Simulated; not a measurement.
A set of 12 reactions (substitution), with CCSD(T)/CBS values in kJ/mol:

| reaction | ΔE |
| --- | --- |
| `CC(C)C(C)O` + H₂S → `CC(O)S` + `CCC` | 24.3 |
| `C=CC(=O)OCCCC` + `[NH2][AlH2]` → `CC[NH][AlH2]` + `C=CC(=O)OCC` | 34.0 |
| `C[CH](F)[InH2]` + `[OH][Ti]([F])([SH])[Cl]` → `C[O][Ti]([F])([SH])[Cl]` + `F[CH2][InH2]` | 43.4 |
| `C[B](C)[GeH3]` + `C[SiH](O)[SiH3]` → `CO[SiH](C)[SiH3]` + `C[BH][GeH3]` | 106.8 |
| `CO[SiH2][SiH2]O` + `B1CN1` → `CN1BC1` + `O[SiH2][SiH2]O` | -44.0 |
| `[F][Ge]([F])([F])[c]1ccccc1` + `N=O` → `O=Nc1ccccc1` + `[F][GeH]([F])[F]` | 13.4 |
| `[CH3][GaH2]` + `[OH][GeH2][OH]` → `C[O][GeH2][OH]` + `[GaH3]` | 96.8 |
| `C[S][Mg][O][SiH3]` + `OC#C[SiH3]` → `COC#C[SiH3]` + `[SiH3][O][Mg][SH]` | 7.2 |
| `N=C([SiH3])BO` + H–F → `N=C(F)[SiH3]` + `BO` | 45.8 |
| `[CH3][Sn]([F])([F])[I]` + `C[Se][SiH](O)F` → `CO[SiH](F)[Se]C` + `[F][SnH]([F])[I]` | 113.4 |
| `[CH3][GeH2][CH2]Cl` + NH₃ → `[CH3][GeH2][CH2]N` + HCl | 24.5 |
| `CC(C)=N` + `C=N` → `C=NC(C)=N` + CH₄ | -14.5 |

Program: an electronic-structure code. Geometries: PBE0-D4/def2-TZVP. ΔE: electronic, gas phase. CCSD(T)/CBS adds triple-zeta CCSD(T) − MP2 to the extrapolated MP2 energy (def2 sets, frozen cores). This one scheme is used for every species. Functionals use def2-TZVPP. B3LYP here is the variant with VWN-RPA as its local correlation; programs differ in this. def2 core potentials past Kr. For Ga, Ge, I, In, Mg, Se, Sn, Ti outer-core shells are correlated without core-valence functions, which leaves a few kJ/mol of doubt a bond. Scalar relativity is left out up to krypton. Each species was taken in one conformer, which may not be the lowest.

Give the mean, mean absolute and largest difference (level minus CCSD(T)/CBS, kJ/mol) for: B3LYP-D4, ωB97M-V, B2PLYP, PBE, r2SCAN, PBE0, B3LYP, HF/def2-TZVPP, MP2/def2-TZVPP, CCSD(T)/def2-TZVPP, HF/def2-QZVPP, MP2/def2-QZVPP, HF/CBS(def2), CCSD/CBS(def2). (Estimate.)

The calculation gave: 
| level | mean | mean absolute | largest |
| --- | --- | --- | --- |
| B3LYP-D4 | -7.8 | 8.3 | -16.8 |
| ωB97M-V | -3.8 | 4.2 | -16.3 |
| B2PLYP | -6.8 | 7.1 | -17.2 |
| PBE | -8.7 | 8.9 | -27.3 |
| r2SCAN | -7.3 | 7.5 | -25.6 |
| PBE0 | -6.6 | 6.8 | -19.4 |
| B3LYP | -10.2 | 10.9 | -25.8 |
| HF/def2-TZVPP | -10.9 | 13.2 | -26.5 |
| MP2/def2-TZVPP | 0.2 | 2.5 | 6.0 |
| CCSD(T)/def2-TZVPP | -2.2 | 3.1 | -5.2 |
| HF/def2-QZVPP | -11.3 | 13.9 | -26.9 |
| MP2/def2-QZVPP | 1.3 | 3.3 | 7.9 |
| HF/CBS(def2) | -11.3 | 13.9 | -26.9 |
| CCSD/CBS(def2) | -0.1 | 1.4 | 2.7 |

The largest T1 diagnostic in the set is 0.025, for `[OH][Ti]([F])([SH])[Cl]` (customary mark 0.02).

CCSD(T)/CBS is a level of theory with its own doubt, and the functionals carry their triple-zeta basis error, so these figures describe this set and don't rank the functionals.

Wall-clock times of runs on species here (2 to 21 atoms): PBE0-D4/def2-TZVPP single point (48 runs), 0.15 to 26 s each on 2 to 5 threads, plus one NVIDIA H100 GPU for 9 of the runs; wB97M-V/def2-TZVPP single point (48 runs), 0.55 to 25 s each on 2 to 5 threads, plus one NVIDIA H100 GPU for 9 of the runs; MP2/def2-QZVPP single point (36 runs), 3.7 to 62 s each on 2 to 5 threads, plus one NVIDIA H100 GPU for 11 of the runs; PBE0-D4/def2-TZVP vibrational analysis (36 runs), 1.2 s to 4.8 min each on 2 to 4 threads, plus one NVIDIA H100 GPU for 3 of the runs. They ran on various AMD EPYC, Arm Neoverse and Intel Xeon processors (where recorded). Some hosts and some GPUs were shared, and the program was a development build.
